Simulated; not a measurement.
Ionisation ladder of lawrencium, from Lr LXVII to Lr LXXXVIII. Each ion is in the ground configuration listed by NIST, and IE = E(next ion) - E(this ion). Calculated with a radial shooting solver on a logarithmic mesh with Libxc functionals: scalar-relativistic Kohn-Sham, exchange-only LDA, spin-polarised, spherical densities, point nucleus; open shells are filled with parallel spins first (spin-orbit coupling, left out, can overturn this in heavy ions).

| species | configuration | E (hartree) | IE, Delta-SCF (eV) | -e(HOMO) (eV) | HOMO | <r> HOMO (bohr) | IE, NIST (eV) | kind | error (eV) |
|---|---|---|---|---|---|---|---|---|---|
| Lr LXVII | [Kr] 4d1 | -33747.7163 | 4573.0 | 4532.5 | 4d up | 0.259 | 4630 | theory | -57.0 |
| Lr LXVIII | [Kr] | -33579.6606 | 5129.5 | 5090.9 | 4p | 0.260 | 4990 | theory | +139.5 |
| Lr LXIX | [Ar] 3d10 4s2 4p5 | -33391.1559 | 5215.6 | 5177.3 | 4p down | 0.259 | 5070 | theory | +145.6 |
| Lr LXX | [Ar] 3d10 4s2 4p4 | -33199.4869 | 5300.4 | 5262.8 | 4p down | 0.258 | 5160 | theory | +140.4 |
| Lr LXXI | [Ar] 3d10 4s2 4p3 | -33004.7004 | 5409.1 | 5369.5 | 4p up | 0.257 | 5250 | theory | +159.1 |
| Lr LXXII | [Ar] 3d10 4s2 4p2 | -32805.9201 | 5496.7 | 5457.4 | 4p up | 0.256 | 5920 | theory | -423.3 |
| Lr LXXIII | [Ar] 3d10 4s2 4p1 | -32603.9201 | 5583.0 | 5544.5 | 4p up | 0.255 | 6030 | theory | -447.0 |
| Lr LXXIV | [Ar] 3d10 4s2 | -32398.7475 | 6327.3 | 6287.8 | 4s | 0.240 | 6290 | theory | +37.3 |
| Lr LXXV | [Ar] 3d10 4s1 | -32166.2221 | 6428.8 | 6388.9 | 4s up | 0.239 | 6390 | theory | +38.8 |
| Lr LXXVI | [Ar] 3d10 | -31929.9669 | 10055.8 | 9965.5 | 3d | 0.116 | 9920 | theory | +135.8 |
| Lr LXXVII | [Ar] 3d9 | -31560.4242 | 10251.8 | 10161.1 | 3d down | 0.115 | 10110 | theory | +141.8 |
| Lr LXXVIII | [Ar] 3d8 | -31183.6784 | 10448.6 | 10357.5 | 3d down | 0.115 | 10310 | theory | +138.6 |
| Lr LXXIX | [Ar] 3d7 | -30799.6991 | 10646.1 | 10554.7 | 3d down | 0.114 | 10520 | theory | +126.1 |
| Lr LXXX | [Ar] 3d6 | -30408.4634 | 10843.9 | 10752.4 | 3d down | 0.114 | 10720 | theory | +123.9 |
| Lr LXXXI | [Ar] 3d5 | -30009.9588 | 11098.0 | 11003.4 | 3d up | 0.113 | 10920 | theory | +178.0 |
| Lr LXXXII | [Ar] 3d4 | -29602.1143 | 11302.3 | 11207.2 | 3d up | 0.112 | 11470 | theory | -167.7 |
| Lr LXXXIII | [Ar] 3d3 | -29186.7609 | 11507.5 | 11412.0 | 3d up | 0.112 | 11680 | theory | -172.5 |
| Lr LXXXIV | [Ar] 3d2 | -28763.8692 | 11713.2 | 11617.4 | 3d up | 0.111 | 11910 | theory | -196.8 |
| Lr LXXXV | [Ar] 3d1 | -28333.4172 | 11919.2 | 11823.3 | 3d up | 0.111 | 12120 | theory | -200.8 |
| Lr LXXXVI | [Ar] | -27895.3939 | 13161.2 | 13079.9 | 3p | 0.123 | 12710 | theory | +451.2 |
| Lr LXXXVII | [Ne] 3s2 3p5 | -27411.7300 | 13345.1 | 13264.2 | 3p down | 0.122 | 12890 | theory | +455.1 |
| Lr LXXXVIII | [Ne] 3s2 3p4 | -26921.3069 | 13525.9 | 13446.4 | 3p down | 0.122 | 13090 | theory | +435.9 |

Reference values: NIST Atomic Spectra Database (exp. = measured, semi-emp. = semi-empirical, theory = theoretical value adopted there). The ionisation energy per charge of the ion left behind rises most, in proportion, at Lr LXXVI ([Ar] 3d10), from 85.718 to 132.31 eV. Open shells are spherical and high-spin; term and fine-structure splittings are not resolved. Spin-orbit splitting is averaged out at the scalar-relativistic level.

Cost: 23 timed runs behind this took 0.12 to 0.21 s of wall time each (median 0.16 s), on one thread (processor not recorded).
